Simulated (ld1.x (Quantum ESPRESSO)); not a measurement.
# polonium: ultrasoft pseudisation with PBEsol, scalar-relativistic reference atom.

Input for ld1.x (Quantum ESPRESSO) 7.5:

```
&input
   title='Po', zed=84., rel=1, dft='PBESOL', iswitch=3,
   config='[Xe] 4f14 5d10 6s2 6p4',
   nld=3, rlderiv=2.05, eminld=-4.0, emaxld=5.0, deld=0.02
 /
 &inputp
   pseudotype=3, tm=.true., lloc=-1, rcloc=1.45,
   nlcc=.true., rcore=1.40,
   which_augfun='PSQ', rmatch_augfun=1.30,
   file_pseudopw='Po.UPF', file_wfcaegen='ae.wfc', file_wfcncgen='nc.wfc', file_beta='beta', file_chi='chi', file_wfcusgen='us.wfc'
 /
6
6S  1  0   2.00   0.00  1.30  1.80  0.0
6S  1  0   0.00  -0.75  1.30  1.80  0.0
6P  2  1   4.00   0.00  1.55  1.90  0.0
6P  2  1   0.00   2.90  1.55  1.90  0.0
5D  3  2  10.00   0.00  1.40  1.60  0.0
5D  3  2   0.00   0.50  1.40  1.60  0.0
 &test
   configts(1)='5d10 6s2 6p4'
 /
```

Command:

```bash
ld1.x < Po.in > Po.out
```

Output (shortened: banner, matrices, multipoles, cross overlaps and the repeated all-electron block are left out):

```
[... start of the log left out ...]
     s(4F/4F) =  1.000000  <r> =   0.4290  <r2> =    0.2191  r(max) =   0.3351
     s(5D/5D) =  1.000000  <r> =   1.1753  <r2> =    1.5928  r(max) =   0.9942
     s(6S/6S) =  1.000000  <r> =   2.0535  <r2> =    4.7643  r(max) =   1.7890
     s(6P/6P) =  1.000000  <r> =   2.8131  <r2> =    9.1292  r(max) =   2.2972

     ------------------------ End of All-electron run ------------------------

     --------------------- Generating US pseudopotential ---------------------

      Generating local potential from pseudized AE potential:
      Matching radius rcloc =   1.4500

      Local pseudo, rcloc= 1.447 Estimated cut-off energy=    12.05 Ry

      Computing core charge for nlcc:

       r > 1.41 : true rho core
       r < 1.41 : rho core = a sin(br)/r    a=   4.22  b=   1.96

      Integrated core pseudo-charge :   3.68
      Wfc-us  6S rcutus= 1.812  Estimated cut-off energy=    13.63 Ry
      Wfc-us  6S rcutus= 1.812  Estimated cut-off energy=    14.30 Ry
      Wfc-us  6P rcutus= 1.904  Estimated cut-off energy=    19.57 Ry
      Wfc-us  6P rcutus= 1.904  Estimated cut-off energy=    24.37 Ry
      Wfc-us  5D rcutus= 1.599  Estimated cut-off energy=    46.62 Ry
      Wfc-us  5D rcutus= 1.599  Estimated cut-off energy=    75.01 Ry

     Q pseudized with Bessel functions
     Expected ecutrho=     256.1887 due to l1=  2   l2=  2

 %%%%%%%%%%%%%%%%%%%%%%%%%%%%%%%%%%%%%%%%%%%%%%%%%%%%%%%%%%%%%%%%%%%%%%%%%%%%%%
     Error in routine chargeps (1):
     negative rho
 %%%%%%%%%%%%%%%%%%%%%%%%%%%%%%%%%%%%%%%%%%%%%%%%%%%%%%%%%%%%%%%%%%%%%%%%%%%%%%

     stopping ...
```

The run stopped because the spherical valence density built from the smooth waves and the augmentation charge turned negative at some radius.

The run took about 0.13 s on one core of a shared server CPU.
